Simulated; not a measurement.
A run for the program: R-CCSD(T)/aug-cc-pVTZ on BFH2 (SMILES BF) with ghost functions, monomers drawn apart or pushed together.

Input:
```yaml
crystal:
  periodic: [false, false, false]
  atoms:
    - {symbol: B, position_ang: [-0.32077891, 0.54307438, 1.32237923]}
    - {symbol: F, position_ang: [-0.58585563, -0.69212587, 0.77599864]}
    - {symbol: H, position_ang: [0.71386174, 1.04776723, 0.98142700]}
    - {symbol: H, position_ang: [-1.28113066, 1.23265026, 1.53135889]}
basis:
  gaussian:
    orbitals: aug-cc-pVTZ
    ghost_atoms:
      - {symbol: O, position_ang: [0.48899496, 0.24913532, 4.35925801]}
      - {symbol: H, position_ang: [1.23377577, -0.36828840, 4.33317692]}
      - {symbol: H, position_ang: [-0.25896597, -0.22875627, 4.74494706]}
magnetization: {spin_polarized: false}
correlation: {method: ccsd_t, electrons: outside_noble_gas}
scf: {lower_state_search: off}
```

Task: Predict the final total energy.

Result: -125.7513 hartree (reference determinant -125.3588, T1 diagnostic 0.015).

Task: How many basis functions does it have, and what does it roughly cost on one machine?

Result: 230 functions; roughly 5 core-minutes.
